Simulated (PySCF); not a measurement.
Calculation: B3LYP-D3(BJ)/def2-TZVP // BP86-D3(BJ)/def2-SVP run with PySCF. Gas-phase values, no solvent. One relaxed conformer stands for a flexible species; it need not be the lowest. B3LYP has the VWN-RPA correlation part, as in Gaussian. 

Reference species: [Nb(Cl)2(CH3)3] (neutral, multiplicity 1).

```yaml
coordination_number: 5
HOMO: -7.75 eV
LUMO: -3.16 eV
HOMO–LUMO gap: 4.59 eV
```

After one change: the coordination number stays essentially unchanged; the HOMO falls by 0.14 eV; the LUMO falls by 0.50 eV; the HOMO–LUMO gap drops by 0.36 eV.

### Question
Which change was made? The new species is one of these.
A. [Nb(Cl)(CH3)4]
B. [Nb(Cl)4(CH3)]
C. [Nb(Cl)5]
D. [Nb(Cl)3(CH3)2]

### Answer
D, [Nb(Cl)3(CH3)2]
